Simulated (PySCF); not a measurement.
PySCF input (M06-2X/def2-TZVPD):

```python
from pyscf import gto, scf, dft

mol = gto.M(
    atom='''
    F    -1.05585906   -0.76533422   -0.06923372
    O     0.75895965    0.15060829   -1.57133207
    H     0.76047728    1.02197646   -1.16283373
    H     0.01375699   -0.30736923   -1.04543384
    O     0.24135881    0.57446761    1.63692393
    H     1.10263810    0.32849352    1.28500004
    H    -0.37668857    0.04430007    1.02163606
    ''',
    basis='def2-tzvpd',
    charge=-1,
    spin=2,
    verbose=4,
)

mf = dft.UKS(mol, xc='m062x').density_fit(auxbasis='def2-universal-jkfit')
mf.grids.level = 4
mf.conv_tol = 1e-9
mf.max_cycle = 100
mf.max_memory = 1500
mf.kernel()
if not mf.converged:
    mf = mf.newton()
    mf.kernel(mf.make_rdm1())
for _ in range(2):
    mo, _, stable, _ = mf.stability(return_status=True)
    if stable:
        break
    mf.kernel(mf.make_rdm1(mo, mf.mo_occ))
mf.analyze()
```

End of the output:

```
Extra cycle  E= -252.549487450548  delta_E= -4.65e-10  |g|= 1.14e-05  |ddm|= 0.000274
converged SCF energy = -252.549487450548  <S^2> = 2.004901  2S+1 = 3.0032655
uhf_internal: lowest eigs of H = [0.06221735 0.09665385 0.10615305]
<class 'pyscf.df.df_jk.DFUKS'> wavefunction is stable in the internal stability analysis
**** SCF Summaries ****
Total Energy =                        -252.549487450547616
Nuclear Repulsion Energy =              74.753985649322573
One-electron Energy =                 -503.038864837297865
Two-electron Energy =                  175.735391737427676
Two-electron Coulomb Energy =          204.810353478174136
DFT Exchange-Correlation Energy =      -29.074961740746456
HOMO-LUMO gap [eV] =                    -2.779137815801330
**** MO energy ****
                             alpha | beta                alpha | beta
MO #1   energy= -24.9695746307568  | -24.9682013038285  occ= 1 | 1
MO #2   energy= -19.663596374916   | -19.6432027905879  occ= 1 | 1
MO #3   energy= -19.4300092545023  | -19.4288667680921  occ= 1 | 1
MO #4   energy= -1.15238356398626  | -1.06472980861934  occ= 1 | 1
MO #5   energy= -1.02979526240618  | -1.0214014559177   occ= 1 | 1
MO #6   energy= -0.927124571953939 | -0.923469340833137 occ= 1 | 1
MO #7   energy= -0.576646652009536 | -0.542762684621053 occ= 1 | 1
MO #8   energy= -0.483945553396831 | -0.446726919512844 occ= 1 | 1
MO #9   energy= -0.471401343468096 | -0.401677529091878 occ= 1 | 1
MO #10  energy= -0.403489509072337 | -0.30639440056698  occ= 1 | 1
MO #11  energy= -0.308680619704088 | -0.257319930218866 occ= 1 | 1
MO #12  energy= -0.263617332606101 | -0.246083924551056 occ= 1 | 1
MO #13  energy= -0.252955326372037 | -0.224980243638712 occ= 1 | 1
MO #14  energy= -0.228978066529413 | -0.201492607605403 occ= 1 | 1
MO #15  energy= -0.206709689362375 | -0.0627738857452229 occ= 1 | 0
MO #16  energy= 0.0393575460663982 | 0.0801338983435897 occ= 1 | 0
MO #17  energy= 0.166812798942917  | 0.143621464196101  occ= 0 | 0
MO #18  energy= 0.171893367199253  | 0.156446752577559  occ= 0 | 0
MO #19  energy= 0.182672141973285  | 0.185581072113426  occ= 0 | 0
MO #20  energy= 0.203857822119245  | 0.200386908748993  occ= 0 | 0
MO #21  energy= 0.21684756776461   | 0.207410344402291  occ= 0 | 0
MO #22  energy= 0.226163595889558  | 0.219916238957577  occ= 0 | 0
MO #23  energy= 0.246032012009999  | 0.222635422627891  occ= 0 | 0
MO #24  energy= 0.257946006015194  | 0.226055547402772  occ= 0 | 0
MO #25  energy= 0.287084907372707  | 0.271131656535524  occ= 0 | 0
MO #26  energy= 0.290166906766421  | 0.28173954089231   occ= 0 | 0
MO #27  energy= 0.307061749099209  | 0.287616478606824  occ= 0 | 0
MO #28  energy= 0.324090840747128  | 0.312704133421363  occ= 0 | 0
MO #29  energy= 0.352850632586003  | 0.330121598103344  occ= 0 | 0
MO #30  energy= 0.363546826083985  | 0.340720230072392  occ= 0 | 0
MO #31  energy= 0.364384869639905  | 0.355052741964539  occ= 0 | 0
MO #32  energy= 0.390561244020559  | 0.37600271389957   occ= 0 | 0
MO #33  energy= 0.416443153207513  | 0.390555109120353  occ= 0 | 0
MO #34  energy= 0.433286737858342  | 0.427762360870486  occ= 0 | 0
MO #35  energy= 0.441869410229551  | 0.428886044040478  occ= 0 | 0
MO #36  energy= 0.470695500680691  | 0.450007330639552  occ= 0 | 0
MO #37  energy= 0.476808636739348  | 0.457136336084061  occ= 0 | 0
MO #38  energy= 0.48567504520497   | 0.466883372819693  occ= 0 | 0
MO #39  energy= 0.497412646516295  | 0.487309952954427  occ= 0 | 0
MO #40  energy= 0.520349213925092  | 0.506815294509784  occ= 0 | 0
MO #41  energy= 0.526976015543854  | 0.513591398305686  occ= 0 | 0
MO #42  energy= 0.544856065316633  | 0.539974699129561  occ= 0 | 0
MO #43  energy= 0.559208647182866  | 0.550525126653354  occ= 0 | 0
MO #44  energy= 0.5885899438951    | 0.570356984769455  occ= 0 | 0
MO #45  energy= 0.606166452339192  | 0.587021628084301  occ= 0 | 0
MO #46  energy= 0.621513381692799  | 0.607087387148868  occ= 0 | 0
MO #47  energy= 0.624783826827422  | 0.618347716033231  occ= 0 | 0
MO #48  energy= 0.667070210012855  | 0.642783449246056  occ= 0 | 0
MO #49  energy= 0.674773337204699  | 0.648553403768477  occ= 0 | 0
MO #50  energy= 0.676427419423587  | 0.663296786396417  occ= 0 | 0
MO #51  energy= 0.720568326292061  | 0.696630925956115  occ= 0 | 0
MO #52  energy= 0.731226001943905  | 0.716233672379036  occ= 0 | 0
MO #53  energy= 0.762617657837822  | 0.736796766808677  occ= 0 | 0
MO #54  energy= 0.773131793941176  | 0.762426754847384  occ= 0 | 0
MO #55  energy= 0.804900142906513  | 0.786976388571473  occ= 0 | 0
MO #56  energy= 0.817484150005299  | 0.796360772754467  occ= 0 | 0
MO #57  energy= 0.842686022667193  | 0.820594334766334  occ= 0 | 0
MO #58  energy= 0.861520054156033  | 0.835981129624304  occ= 0 | 0
MO #59  energy= 0.889909301808724  | 0.867004724015925  occ= 0 | 0
MO #60  energy= 0.895784016531486  | 0.875616820179943  occ= 0 | 0
MO #61  energy= 0.920302955540274  | 0.905659983743821  occ= 0 | 0
MO #62  energy= 0.934971068326683  | 0.925453159003214  occ= 0 | 0
MO #63  energy= 0.969299001165402  | 0.947573143473223  occ= 0 | 0
MO #64  energy= 1.00984376100797   | 0.995285127686962  occ= 0 | 0
MO #65  energy= 1.0200637544596    | 1.00174873395589   occ= 0 | 0
MO #66  energy= 1.04120340998477   | 1.03062472699346   occ= 0 | 0
MO #67  energy= 1.07780205143052   | 1.06211838564854   occ= 0 | 0
MO #68  energy= 1.12053560458139   | 1.10594456968047   occ= 0 | 0
MO #69  energy= 1.14602214237767   | 1.1323231363336    occ= 0 | 0
MO #70  energy= 1.19664739554826   | 1.15049704239047   occ= 0 | 0
MO #71  energy= 1.29706902540977   | 1.28510670348716   occ= 0 | 0
MO #72  energy= 1.3437376885004    | 1.33764535608696   occ= 0 | 0
MO #73  energy= 1.42513530908385   | 1.41875844336425   occ= 0 | 0
MO #74  energy= 1.46239993574071   | 1.45766415152679   occ= 0 | 0
MO #75  energy= 1.63272650206876   | 1.64219160262043   occ= 0 | 0
MO #76  energy= 1.67792978256786   | 1.69487021538471   occ= 0 | 0
MO #77  energy= 1.7085195567531    | 1.72156666573831   occ= 0 | 0
MO #78  energy= 1.77075591179206   | 1.77363212193843   occ= 0 | 0
MO #79  energy= 1.82183913333905   | 1.82690381359154   occ= 0 | 0
MO #80  energy= 1.85302538044969   | 1.86001760921848   occ= 0 | 0
MO #81  energy= 1.8803813143467    | 1.89426982436869   occ= 0 | 0
MO #82  energy= 1.99613162548573   | 1.99609110373151   occ= 0 | 0
MO #83  energy= 2.02002145811835   | 2.02353392325517   occ= 0 | 0
MO #84  energy= 2.02480346444407   | 2.03842487448444   occ= 0 | 0
MO #85  energy= 2.13129802202321   | 2.13088798936085   occ= 0 | 0
MO #86  energy= 2.19488910559171   | 2.19912851731462   occ= 0 | 0
MO #87  energy= 2.21988779881921   | 2.2401989657828    occ= 0 | 0
MO #88  energy= 2.32366793415219   | 2.33248388720173   occ= 0 | 0
MO #89  energy= 2.36016468542421   | 2.36196613936908   occ= 0 | 0
MO #90  energy= 2.42709011197411   | 2.42737435720228   occ= 0 | 0
MO #91  energy= 2.45590197103367   | 2.45823386224964   occ= 0 | 0
MO #92  energy= 2.48912068158008   | 2.49198291149736   occ= 0 | 0
MO #93  energy= 2.53310504235353   | 2.53248564323107   occ= 0 | 0
MO #94  energy= 2.59085349137988   | 2.59075019788842   occ= 0 | 0
MO #95  energy= 2.6001278497704    | 2.60250171497108   occ= 0 | 0
MO #96  energy= 2.61347369244121   | 2.61506260535217   occ= 0 | 0
MO #97  energy= 2.62647005182649   | 2.62712702234707   occ= 0 | 0
MO #98  energy= 2.68767324506725   | 2.68910159908177   occ= 0 | 0
MO #99  energy= 2.76466540046034   | 2.7632390466924    occ= 0 | 0
MO #100 energy= 2.82833874510464   | 2.83091071552929   occ= 0 | 0
MO #101 energy= 2.8557038709414    | 2.86818805483295   occ= 0 | 0
MO #102 energy= 2.89912783567291   | 2.92379330946197   occ= 0 | 0
MO #103 energy= 2.93022667385532   | 2.99873558897469   occ= 0 | 0
MO #104 energy= 3.03396582900732   | 3.04299609647558   occ= 0 | 0
[...]
```

This state (charge -1, triplet) is run at the relaxed geometry of the species with charge -1 and multiplicity 1, and is a spin state other than that species' own.
